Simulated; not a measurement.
Geometry optimisation, RKS PBE-D4/def2-SVP.

Input:

```yaml
crystal:
  periodic: [false, false, false]
  atoms:
    - { symbol: B, position_ang: [0.057745, -0.471121, -0.501767] }
    - { symbol: "N", position_ang: [-0.091043, -0.003251, 2.204831] }
    - { symbol: H, position_ang: [-0.556596, -0.204885, 3.102192] }
    - { symbol: H, position_ang: [0.614051, 0.721897, 2.40829] }
    - { symbol: Cl, position_ang: [1.468329, 0.636357, -0.594953] }
    - { symbol: "N", position_ang: [-1.175266, -0.052665, -1.041861] }
    - { symbol: H, position_ang: [-2.039549, -0.572438, -0.885336] }
    - { symbol: H, position_ang: [-1.324446, 0.917967, -1.313246] }
    - { symbol: O, position_ang: [0.312689, -1.762894, -0.038927] }
    - { symbol: Si, position_ang: [-0.55934, -3.196035, -0.0931] }
    - { symbol: H, position_ang: [0.405241, -4.321904, -0.318823] }
    - { symbol: H, position_ang: [-1.264406, -3.410708, 1.22006] }
    - { symbol: H, position_ang: [-1.575208, -3.1632, -1.205951] }
    - { symbol: H, position_ang: [0.465499, -0.85542, 1.97479] }
basis:
  gaussian: { orbitals: def2-SVP }
hamiltonian:
  xc: pbe
  dispersion: d4
relax:
  f_tol: 0.03
  max_steps: 50
```

Run as:

```bash
$ dft run input.yaml --threads 4 --pin off --max-ram 5120MiB --backend cpu --events-out ev --progress --plain --runs-dir out
```

Task: Where does it end, and by what steps?

Result: It did not converge within its limit. After 49 steps the energy has fallen by 0.246 eV; H12 moved furthest, 2.32 Å.

| step | energy less start (eV) | largest force component (eV/Å) | accepted |
| --- | --- | --- | --- |
| 0 | 0.0000 | 0.470 | yes |
| 2 | -0.0303 | 0.556 | yes |
| 4 | -0.0350 | 0.553 | no |
| 6 | -0.0613 | 0.079 | yes |
| 8 | -0.0734 | 0.290 | yes |
| 10 | -0.0864 | 0.156 | yes |
| 12 | -0.0942 | 0.125 | yes |
| 14 | -0.1002 | 0.113 | yes |
| 16 | -0.1097 | 0.178 | yes |
| 18 | -0.1219 | 0.259 | yes |
| 20 | -0.1545 | 0.151 | yes |
| 22 | -0.1641 | 0.745 | no |
| 24 | -0.1839 | 0.165 | yes |
| 26 | -0.1889 | 0.101 | yes |
| 28 | -0.1923 | 0.265 | yes |
| 30 | -0.1956 | 0.202 | yes |
| 32 | -0.1990 | 0.042 | yes |
| 34 | -0.2009 | 0.150 | yes |
| 36 | -0.2029 | 0.093 | yes |
| 38 | -0.2049 | 0.122 | yes |
| 40 | -0.2071 | 0.227 | yes |
| 42 | -0.2127 | 0.250 | yes |
| 44 | -0.2171 | 0.253 | yes |
| 46 | -0.2263 | 0.292 | yes |
| 48 | -0.2261 | 0.336 | no |
| 49 | -0.2457 | 0.145 | yes |

```xyz
14
Properties=species:S:1:pos:R:3
B -0.072 -0.489 -0.814
N -0.468 -0.742 1.989
H -1.204 -0.042 1.822
H 0.418 -0.216 1.994
Cl 1.589 0.153 -0.432
N -1.063 0.462 -1.143
H -1.998 0.170 -1.431
H -0.868 1.456 -1.254
O -0.310 -1.828 -0.843
Si -0.191 -3.062 0.315
H -0.038 -4.298 -0.535
H 1.018 -2.973 1.204
H -1.464 -3.229 1.101
H -0.610 -1.101 2.942
```

The run took 79 s on 4 threads of Arm Neoverse V2, with other jobs on the host, peak memory 0.2 GiB.
